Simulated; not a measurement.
Reactions of `CC(=S)[O][GeH3]`.

Computed with an electronic-structure code on PBE0-D4/def2-TZVP structures; ΔE is electronic, products minus reactants. CCSD(T)/CBS is the MP2 limit (def2-TZVPP, def2-QZVPP) plus CCSD(T) − MP2 in def2-TZVPP, frozen cores. This one scheme is used for every species. DFT in def2-TZVPP. def2 core potentials past Kr. For Ge, I outer-core shells are correlated without core-valence functions, which leaves a few kJ/mol of doubt a bond. Scalar relativity is left out up to krypton. One conformer a species, not always the lowest.

```
                                                              reaction  ωB97M-V (eV)  r2SCAN-D4 (eV)
               `CC(=S)[O][GeH3]` + `OBF` → `O[B](F)[GeH3]` + `CC(O)=S`          0.09            0.05
                    `CC(=S)[O][GeH3]` + NH₃ → `CC(N)=S` + `[OH][GeH3]`         -0.42           -0.42
                      `CC(=S)[O][GeH3]` + HI → `[GeH3][I]` + `CC(O)=S`         -0.91           -0.93
`CC(=S)[O][GeH3]` + `N[SiH](F)Cl` → `F[SiH](Cl)[NH][GeH3]` + `CC(O)=S`         -0.16           -0.14
                `CC(=S)[O][GeH3]` + `C=N` → `C=NC(C)=S` + `[OH][GeH3]`         -0.13           -0.17
                  `CC(=S)[O][GeH3]` + CH₃SH → `C[S][GeH3]` + `CC(O)=S`         -0.51           -0.54
                 `CC(=S)[O][GeH3]` + `OBF` → `FB[O][GeH3]` + `CC(O)=S`         -0.32           -0.31
             `CC(=S)[O][GeH3]` + `OCBCl` → `ClBC[O][GeH3]` + `CC(O)=S`         -0.19           -0.18
```

Question: Give the CCSD(T)/CBS values in the same order. (An estimate is asked.)

Answer: Computed: 0.12, -0.38, -0.89, -0.15, -0.16, -0.48, -0.28, -0.16 eV.

Largest T1 diagnostic: 0.017, for `C=NC(C)=S`.

Wall-clock times of runs on species here (2 to 11 atoms): PBE0-D4/def2-TZVPP single point (18 runs), 0.35 to 17 s each; wB97M-V/def2-TZVPP single point (18 runs), 1.1 to 41 s each; MP2/def2-QZVPP single point (12 runs), 6.5 to 69 s each; PBE0-D4/def2-TZVP vibrational analysis (16 runs), 3.6 s to 4.2 min each. They ran on 2 to 4 threads of various AMD EPYC, Arm Neoverse and Intel Xeon processors (where recorded). Some hosts were shared, so the times are rough. The program was a development build.
